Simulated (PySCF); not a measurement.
PySCF job for TiCl3, SMILES [Cl][Ti+]([Cl])[Cl], charge +1, multiplicity 1, PBE/def2-TZVPD. Geometry: PBE0-D3(BJ)/def2-SVP. The spin state was assumed, not searched. The isomer is the one that the SMILES or the coordinates give; other isomers of the formula were not compared.

```python
import numpy as np
from pyscf import gto, scf, dft, lo
from pyscf.data import radii
from pyscf.prop.polarizability import rks as pol

mol = gto.M(
    atom='''
    Ti    0.00000000   -0.00000000    0.48180857
    Cl    1.71342110    0.98924413   -0.20783899
    Cl    0.00000001   -1.97848827   -0.20783899
    Cl   -1.71342111    0.98924413   -0.20783899
    ''',
    basis='def2-TZVPD',
    charge=1,
    spin=0,
    symmetry=True,
    max_memory=1600,
    verbose=4,
)
mf = dft.RKS(mol, xc='pbe').density_fit(auxbasis='def2-universal-jkfit')
mf.grids.level = 3
mf.conv_tol = 1e-10
mf.max_cycle = 100
mf.kernel()
mf.analyze()

# [left out here: the lines that compute and print the populations, bond orders and multipoles]
```

Output:

```
PySCF version 2.14.0

[INPUT] verbose = 4
[INPUT] num. atoms = 4
[INPUT] num. electrons = 72
[INPUT] charge = 1
[INPUT] spin (= nelec alpha-beta = 2S) = 0
[INPUT] symmetry True subgroup None
[INPUT] Mole.unit = angstrom
[INPUT] Symbol           X                Y                Z      unit          X                Y                Z       unit  Magmom
[INPUT]  1 Ti     0.000000000000   0.000000000000   0.481808570000 AA    0.000000000000   0.000000000000   0.910486241768 Bohr   0.0
[INPUT]  2 Cl     1.713421100000   0.989244130000  -0.207838990000 AA    3.237896615051   1.869400476034  -0.392758769106 Bohr   0.0
[INPUT]  3 Cl     0.000000010000  -1.978488270000  -0.207838990000 AA    0.000000018897  -3.738800970965  -0.392758769106 Bohr   0.0
[INPUT]  4 Cl    -1.713421110000   0.989244130000  -0.207838990000 AA   -3.237896633948   1.869400476034  -0.392758769106 Bohr   0.0

nuclear repulsion = 417.257385429268
point group symmetry = C3v, use subgroup Cs
symmetry origin: [-9.73346213e-17 -4.40073203e-09  1.29433295e-09]
symmetry axis x: [4.68711662e-10 1.00000000e+00 3.81943442e-10]
symmetry axis y: [-1.29662138e-17 -3.81943442e-10  1.00000000e+00]
symmetry axis z: [ 1.00000000e+00 -4.68711662e-10  1.27871925e-17]
num. orbitals of irrep A' = 109
num. orbitals of irrep A" = 77
number of shells = 64
number of NR pGTOs = 311
number of NR cGTOs = 186
basis = def2-TZVPD
ecp = {}


******** <class 'pyscf.df.df_jk.DFSymAdaptedRKS'> ********
method = DFSymAdaptedRKS
initial guess = minao
damping factor = 0
level_shift factor = 0
DIIS = <class 'pyscf.scf.diis.CDIIS'>
diis_start_cycle = 1
diis_space = 8
diis_damp = 0
SCF conv_tol = 1e-10
SCF conv_tol_grad = None
SCF max_cycles = 100
direct_scf = False
XC library pyscf.dft.libxc version 7.1.2
    S. Lehtola, C. Steigemann, M. J. T. Oliveira, and M. A. L. Marques,  SoftwareX 7, 1–5 (2018)
XC functionals = pbe
    J. P. Perdew, K. Burke, and M. Ernzerhof,  Phys. Rev. Lett. 77, 3865 (1996)
    J. P. Perdew, K. Burke, and M. Ernzerhof,  Phys. Rev. Lett. 78, 1396 (1997)
    J. P. Perdew, K. Burke, and M. Ernzerhof,  Phys. Rev. Lett. 77, 3865 (1996)
    J. P. Perdew, K. Burke, and M. Ernzerhof,  Phys. Rev. Lett. 78, 1396 (1997)
radial grids:
    Treutler-Ahlrichs [JCP 102, 346 (1995); DOI:10.1063/1.469408] (M4) radial grids

becke partition: Becke, JCP 88, 2547 (1988); DOI:10.1063/1.454033
pruning grids: <function nwchem_prune>
grids dens level: 3
symmetrized grids: True
atomic radii adjust function: <function treutler_atomic_radii_adjust>
small_rho_cutoff = 0
Freeze 0 electrons in irreps []
    72 free electrons in irreps A' A"
Set gradient conv threshold to 1e-05
Initial guess from minao.
tot grids = 77544
init E= -2229.79108547806
HOMO (A") = -0.358398531050593  LUMO (A') = -0.191009658289132  gap/eV = 4.55488
cycle= 1 E= -2229.08934108773  delta_E= 0.702  |g|= 0.735  |ddm|= 2.41
HOMO (A') = -0.498110854122647  LUMO (A") = -0.464096880627879  gap/eV = 0.92557
cycle= 2 E= -2213.91993345119  delta_E= 15.2  |g|= 9.37  |ddm|= 3.52
HOMO (A") = -0.477234247438368  LUMO (A') = -0.441927172611209  gap/eV = 0.96075
cycle= 3 E= -2228.33971011285  delta_E= -14.4  |g|= 2.37  |ddm|= 2.82
HOMO (A") = -0.484435125046649  LUMO (A') = -0.421348932920908  gap/eV = 1.71666
cycle= 4 E= -2229.05439337216  delta_E= -0.715  |g|= 0.982  |ddm|= 0.465
HOMO (A") = -0.497551488227908  LUMO (A') = -0.398326275960557  gap/eV = 2.70006
cycle= 5 E= -2229.22576643083  delta_E= -0.171  |g|= 0.0367  |ddm|= 0.394
HOMO (A") = -0.497101145812108  LUMO (A') = -0.393763990264517  gap/eV = 2.81195
cycle= 6 E= -2229.22573809801  delta_E= 2.83e-05  |g|= 0.0403  |ddm|= 0.0406
HOMO (A") = -0.497217335130349  LUMO (A') = -0.395661254165767  gap/eV = 2.76348
cycle= 7 E= -2229.22609865491  delta_E= -0.000361  |g|= 0.00198  |ddm|= 0.0195
HOMO (A") = -0.497031220587817  LUMO (A') = -0.395492565671872  gap/eV = 2.76301
cycle= 8 E= -2229.22609948883  delta_E= -8.34e-07  |g|= 0.000441  |ddm|= 0.00142
HOMO (A") = -0.497071633584697  LUMO (A') = -0.395534963051478  gap/eV = 2.76295
cycle= 9 E= -2229.22609950364  delta_E= -1.48e-08  |g|= 0.000322  |ddm|= 0.000439
HOMO (A") = -0.497073591697676  LUMO (A') = -0.39552702926077  gap/eV = 2.76322
cycle= 10 E= -2229.22609952406  delta_E= -2.04e-08  |g|= 0.000136  |ddm|= 0.000276
HOMO (A") = -0.497073119140298  LUMO (A') = -0.395522716580221  gap/eV = 2.76333
cycle= 11 E= -2229.22609952954  delta_E= -5.48e-09  |g|= 2.59e-05  |ddm|= 0.000122
HOMO (A") = -0.497072884758744  LUMO (A') = -0.39552310095173  gap/eV = 2.76331
cycle= 12 E= -2229.2260995297  delta_E= -1.64e-10  |g|= 5.16e-06  |ddm|= 1.57e-05
HOMO (A") = -0.497073035724071  LUMO (A') = -0.395523499324977  gap/eV = 2.76330
cycle= 13 E= -2229.22609952971  delta_E= -5e-12  |g|= 3.41e-07  |ddm|= 3.02e-06
HOMO (A") = -0.497072984235961  LUMO (A') = -0.395523338619246  gap/eV = 2.76331
Extra cycle  E= -2229.22609952971  delta_E= -1.82e-12  |g|= 2.17e-06  |ddm|= 1.19e-06
converged SCF energy = -2229.22609952971
[...]
MO #181 (A' #106), energy= 10.6140488332211 occ= 0
MO #182 (A' #107), energy= 10.6755234041002 occ= 0
MO #183 (A" #76), energy= 10.6755278049751 occ= 0
MO #184 (A" #77), energy= 25.0459694171368 occ= 0
MO #185 (A' #108), energy= 25.0459708951029 occ= 0
MO #186 (A' #109), energy= 25.0533760866221 occ= 0
 ** Mulliken pop on meta-lowdin orthogonal AOs  **
 ** Mulliken pop  **
pop of  0 Ti 1s           2.00000
pop of  0 Ti 2s           1.99981
pop of  0 Ti 3s           1.99974
pop of  0 Ti 4s           0.28615
pop of  0 Ti 5s           0.00292
pop of  0 Ti 6s           0.00035
pop of  0 Ti 2px          1.99995
pop of  0 Ti 2py          1.99995
pop of  0 Ti 2pz          1.99996
pop of  0 Ti 3px          1.99948
pop of  0 Ti 3py          1.99948
pop of  0 Ti 3pz          1.99971
pop of  0 Ti 4px          0.00310
pop of  0 Ti 4py          0.00310
pop of  0 Ti 4pz          0.00425
pop of  0 Ti 5px          0.00251
pop of  0 Ti 5py          0.00251
pop of  0 Ti 5pz          0.00147
pop of  0 Ti 6px          0.00081
pop of  0 Ti 6py          0.00081
pop of  0 Ti 6pz          0.00149
pop of  0 Ti 3dxy         0.62428
pop of  0 Ti 3dyz         0.47904
pop of  0 Ti 3dz^2        0.33255
pop of  0 Ti 3dxz         0.47904
pop of  0 Ti 3dx2-y2      0.62428
pop of  0 Ti 4dxy         0.00084
pop of  0 Ti 4dyz         0.00095
pop of  0 Ti 4dz^2        0.00043
pop of  0 Ti 4dxz         0.00095
pop of  0 Ti 4dx2-y2      0.00084
pop of  0 Ti 5dxy         0.00102
pop of  0 Ti 5dyz         0.00059
pop of  0 Ti 5dz^2        0.00066
pop of  0 Ti 5dxz         0.00059
pop of  0 Ti 5dx2-y2      0.00102
pop of  0 Ti 6dxy         0.00190
pop of  0 Ti 6dyz         0.00115
pop of  0 Ti 6dz^2        0.00091
pop of  0 Ti 6dxz         0.00115
pop of  0 Ti 6dx2-y2      0.00190
pop of  0 Ti 4f-3         0.00102
pop of  0 Ti 4f-2         0.00106
pop of  0 Ti 4f-1         0.00052
pop of  0 Ti 4f+0         0.00022
pop of  0 Ti 4f+1         0.00052
pop of  0 Ti 4f+2         0.00106
pop of  0 Ti 4f+3         0.00133
pop of  1 Cl 1s           1.99999
pop of  1 Cl 2s           1.99962
pop of  1 Cl 3s           1.90793
pop of  1 Cl 4s           0.00114
pop of  1 Cl 5s           0.00044
pop of  1 Cl 6s           0.00018
pop of  1 Cl 2px          1.99988
pop of  1 Cl 2py          1.99989
pop of  1 Cl 2pz          1.99988
pop of  1 Cl 3px          1.64953
pop of  1 Cl 3py          1.73999
pop of  1 Cl 3pz          1.71446
pop of  1 Cl 4px          0.00164
pop of  1 Cl 4py          0.00147
pop of  1 Cl 4pz          0.00130
pop of  1 Cl 5px          0.00037
pop of  1 Cl 5py          0.00017
pop of  1 Cl 5pz          0.00011
pop of  1 Cl 6px          0.00020
pop of  1 Cl 6py          0.00009
pop of  1 Cl 6pz          0.00006
pop of  1 Cl 7px          0.00007
pop of  1 Cl 7py          0.00004
pop of  1 Cl 7pz          0.00002
pop of  1 Cl 3dxy         0.00555
pop of  1 Cl 3dyz         0.00220
pop of  1 Cl 3dz^2        0.00298
pop of  1 Cl 3dxz         0.00495
pop of  1 Cl 3dx2-y2      0.00498
pop of  1 Cl 4dxy         0.00079
pop of  1 Cl 4dyz         0.00048
pop of  1 Cl 4dz^2        0.00047
pop of  1 Cl 4dxz         0.00076
pop of  1 Cl 4dx2-y2      0.00076
pop of  1 Cl 5dxy         0.00026
pop of  1 Cl 5dyz         0.00023
pop of  1 Cl 5dz^2        0.00016
pop of  1 Cl 5dxz         0.00025
pop of  1 Cl 5dx2-y2      0.00020
pop of  1 Cl 4f-3         0.00013
pop of  1 Cl 4f-2         0.00012
pop of  1 Cl 4f-1         0.00004
pop of  1 Cl 4f+0         0.00004
pop of  1 Cl 4f+1         0.00012
pop of  1 Cl 4f+2         0.00008
pop of  1 Cl 4f+3         0.00019
pop of  2 Cl 1s           1.99999
pop of  2 Cl 2s           1.99962
pop of  2 Cl 3s           1.90793
pop of  2 Cl 4s           0.00114
pop of  2 Cl 5s           0.00044
pop of  2 Cl 6s           0.00018
pop of  2 Cl 2px          1.99989
pop of  2 Cl 2py          1.99988
pop of  2 Cl 2pz          1.99988
pop of  2 Cl 3px          1.78523
pop of  2 Cl 3py          1.60429
pop of  2 Cl 3pz          1.71446
pop of  2 Cl 4px          0.00138
pop of  2 Cl 4py          0.00173
pop of  2 Cl 4pz          0.00130
pop of  2 Cl 5px          0.00006
pop of  2 Cl 5py          0.00048
pop of  2 Cl 5pz          0.00011
pop of  2 Cl 6px          0.00004
pop of  2 Cl 6py          0.00025
pop of  2 Cl 6pz          0.00006
pop of  2 Cl 7px          0.00002
pop of  2 Cl 7py          0.00008
pop of  2 Cl 7pz          0.00002
pop of  2 Cl 3dxy         0.00470
pop of  2 Cl 3dyz         0.00633
pop of  2 Cl 3dz^2        0.00298
pop of  2 Cl 3dxz         0.00082
pop of  2 Cl 3dx2-y2      0.00583
pop of  2 Cl 4dxy         0.00075
pop of  2 Cl 4dyz         0.00089
pop of  2 Cl 4dz^2        0.00047
pop of  2 Cl 4dxz         0.00034
pop of  2 Cl 4dx2-y2      0.00080
pop of  2 Cl 5dxy         0.00017
pop of  2 Cl 5dyz         0.00027
pop of  2 Cl 5dz^2        0.00016
pop of  2 Cl 5dxz         0.00021
pop of  2 Cl 5dx2-y2      0.00029
pop of  2 Cl 4f-3         0.00013
pop of  2 Cl 4f-2         0.00005
pop of  2 Cl 4f-1         0.00015
pop of  2 Cl 4f+0         0.00004
pop of  2 Cl 4f+1         0.00000
pop of  2 Cl 4f+2         0.00014
pop of  2 Cl 4f+3         0.00019
pop of  3 Cl 1s           1.99999
pop of  3 Cl 2s           1.99962
pop of  3 Cl 3s           1.90793
pop of  3 Cl 4s           0.00114
pop of  3 Cl 5s           0.00044
pop of  3 Cl 6s           0.00018
pop of  3 Cl 2px          1.99988
pop of  3 Cl 2py          1.99989
pop of  3 Cl 2pz          1.99988
pop of  3 Cl 3px          1.64953
pop of  3 Cl 3py          1.73999
pop of  3 Cl 3pz          1.71446
pop of  3 Cl 4px          0.00164
pop of  3 Cl 4py          0.00147
pop of  3 Cl 4pz          0.00130
pop of  3 Cl 5px          0.00037
pop of  3 Cl 5py          0.00017
pop of  3 Cl 5pz          0.00011
pop of  3 Cl 6px          0.00020
pop of  3 Cl 6py          0.00009
pop of  3 Cl 6pz          0.00006
pop of  3 Cl 7px          0.00007
pop of  3 Cl 7py          0.00004
pop of  3 Cl 7pz          0.00002
pop of  3 Cl 3dxy         0.00555
pop of  3 Cl 3dyz         0.00220
pop of  3 Cl 3dz^2        0.00298
pop of  3 Cl 3dxz         0.00495
pop of  3 Cl 3dx2-y2      0.00498
pop of  3 Cl 4dxy         0.00079
pop of  3 Cl 4dyz         0.00048
pop of  3 Cl 4dz^2        0.00047
pop of  3 Cl 4dxz         0.00076
pop of  3 Cl 4dx2-y2      0.00076
pop of  3 Cl 5dxy         0.00026
pop of  3 Cl 5dyz         0.00023
pop of  3 Cl 5dz^2        0.00016
pop of  3 Cl 5dxz         0.00025
pop of  3 Cl 5dx2-y2      0.00020
pop of  3 Cl 4f-3         0.00013
pop of  3 Cl 4f-2         0.00012
pop of  3 Cl 4f-1         0.00004
pop of  3 Cl 4f+0         0.00004
pop of  3 Cl 4f+1         0.00012
pop of  3 Cl 4f+2         0.00008
pop of  3 Cl 4f+3         0.00019
 [note: PySCF takes these on meta-Lowdin orbitals]
 ** Mulliken atomic charges  **
charge of    0Ti =      1.13261
charge of    1Cl =     -0.04420
charge of    2Cl =     -0.04420
charge of    3Cl =     -0.04420

WARN: System has nonzero charge 1; the dipole moment is origin-dependent.
Location of origin: [0. 0. 0.]

Dipole moment(X, Y, Z, Debye): -0.00000,  0.00001,  2.98607
Mulliken charges [ 1.2644 -0.0882 -0.0881 -0.0882] spin [0. 0. 0. 0.]
lowdin charges [0.1019 0.2994 0.2994 0.2994] spin [0. 0. 0. 0.]
meta_lowdin charges [ 1.1326 -0.0442 -0.0442 -0.0442] spin [0. 0. 0. 0.]
IAO charges [ 1.139  -0.0463 -0.0463 -0.0463] spin [0. 0. 0. 0.]
bond order Ti1-Cl2: Mayer 1.404, Wiberg (Lowdin) 2.219
bond order Ti1-Cl3: Mayer 1.404, Wiberg (Lowdin) 2.219
bond order Cl2-Cl3: Mayer 0.043, Wiberg (Lowdin) 0.272
bond order Ti1-Cl4: Mayer 1.404, Wiberg (Lowdin) 2.219
bond order Cl2-Cl4: Mayer 0.043, Wiberg (Lowdin) 0.272
bond order Cl3-Cl4: Mayer 0.043, Wiberg (Lowdin) 0.272
dipole / D [-0.      0.      2.9861] traceless quadrupole (Buckingham) / D A [[-0.3667 -0.     -0.    ]
 [-0.     -0.3668 -0.    ]
 [-0.     -0.      0.7335]]
ESP charges [ 1.1043 -0.0351 -0.0341 -0.0351]
Isotropic polarizability 70.871494635
Polarizability anisotropy 39.7782273585
```

Self-consistency was reached.
